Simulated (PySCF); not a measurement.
**Question.** Give a PBE0-D3(BJ)/def2-SVP geometry of 2-ethylthiophene (`CCc1cccs1`).

**Answer.** 
```
atom  x, y, z in Å
C1    -2.224    0.461    0.176
C2    -1.212   -0.507   -0.431
C3     0.213   -0.130   -0.174
C4     1.116   -0.727    0.671
C5     2.380   -0.072    0.699
C6     2.422    1.019   -0.126
S7     0.925    1.251   -0.938
H8    -3.255    0.139   -0.035
H9    -2.095    1.476   -0.232
H10   -2.098    0.525    1.267
H11   -1.385   -0.588   -1.518
H12   -1.367   -1.518   -0.022
H13    0.874   -1.617    1.255
H14    3.227   -0.399    1.305
H15    3.255    1.699   -0.305
```

Any rigid rotation of these coordinates is as good. Atoms count from 1 in this order. The 5-membered ring C3–C4–C5–C6–S7 has internal angles of 92.4° to 113.4° (sum 540°, against 540° for a flat polygon); it is planar, 0.00 Å rms from its mean plane, widest ring torsion 0°. The C–C distances run from 1.368 Å (C5–C6, aromatic) to 1.526 Å (C1–C2, drawn single), a spread of 0.158 Å. Of the pairs four or more bonds apart, S7···H9 is among the closest relative to their van der Waals radii: 3.11 Å, 104 % of the sum of Bondi's values.

Bonds between heavy atoms (Å): C1–C2 1.526, C2–C3 1.496, C3–C4 1.373, C4–C5 1.424, C5–C6 1.368, C6–S7 1.719, C3–S7 1.732.

The calculation used PySCF, PBE0-D3(BJ)/def2-SVP geometry optimisation, gas phase.

Point group: C1 (no symmetry element, even within 0.4 Å). Not checked by PBE0-D3(BJ)/def2-SVP frequencies. The numbers are those of one conformer (C1–C2–C3–C4 108°).

The PBE0-D3(BJ)/def2-SVP geometry optimisation behind this (15 atoms in its input) took 52 s (wall time) on one thread of Intel Xeon Platinum 8488C, with a peak memory of 0.71 GiB. The host was shared with other jobs, which can slow a run.
